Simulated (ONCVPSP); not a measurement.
# Logarithmic derivatives: Ga, ONCV

ONCVPSP 4.0.1 input, shortened (lines: element, Z, core and valence counts, functional; n l f; lmax; l rc ep ncon nbas qcut; lloc lpopt rc5 dvloc0; l nproj debl; icmod fcfact rcfact), PBEsol, scalar-relativistic:

```
  Ga 31.00    3    5  -116133      upf
    1    0    2.00
    2    0    2.00
    2    1    6.00
    3    0    2.00
    3    1    6.00
    3    2   10.00
    4    0    1.00
    4    1    2.00
    2
    0    1.20    0.00    4    9   12.90
    1    1.15    0.00    4    9   10.10
    2    0.75    0.00    3    8   24.40
    4    4    0.60   -1.00
    0    2    2.80
    1    2    4.00
    2    2    3.30
    1    0.20    0.00
```

The phase is arctan(r·R′/R) of the radial function R(r), unwrapped; energies in Ha, scanned from -7 to 5 Ha. A pole is an energy at which the radial function vanishes at the test radius. The pseudo phase is shifted by a multiple of π to meet the all-electron one at the reference energy, and phase errors are pseudo minus all-electron; the curves can meet again beyond the range given. Levels narrower than the energy grid can be missing from the lists of poles.

```json
{"channel": "s", "radius (bohr)": "1.22", "reference energy (Ha)": "-0.37", "poles, all-electron": "-5.05", "poles, pseudo": "-5.05", "unbroken range about the reference energy with phases within 0.05 rad": "the whole range", "phase error 1 Ha above the reference energy (rad)": "-0.000"}
{"channel": "p", "radius (bohr)": "1.17", "reference energy (Ha)": "-0.12", "poles, all-electron": "-2.96", "poles, pseudo": "-2.96", "unbroken range about the reference energy with phases within 0.05 rad": "the whole range", "phase error 1 Ha above the reference energy (rad)": "+0.000"}
{"channel": "d", "radius (bohr)": "0.76", "reference energy (Ha)": "-0.77", "poles, all-electron": "4.09", "poles, pseudo": "4.09", "unbroken range about the reference energy with phases within 0.05 rad": "the whole range", "phase error 1 Ha above the reference energy (rad)": "-0.000"}
```

Phases in the d channel:

```tsv
E (Ha)	all-electron	pseudo
-6.96	0.884	0.884
-6.32	0.806	0.806
-5.68	0.704	0.704
-5.04	0.570	0.570
-4.40	0.390	0.390
-3.76	0.157	0.157
-3.12	-0.125	-0.125
-2.48	-0.422	-0.422
-1.84	-0.689	-0.689
-1.20	-0.902	-0.902
-0.56	-1.066	-1.066
0.08	-1.189	-1.189
0.72	-1.285	-1.285
1.36	-1.361	-1.361
2.00	-1.423	-1.423
2.64	-1.475	-1.475
3.28	-1.520	-1.520
3.92	-1.560	-1.560
4.56	-1.597	-1.597
```

The ONCVPSP run behind this needed 4.9 s on one thread (processor not recorded).
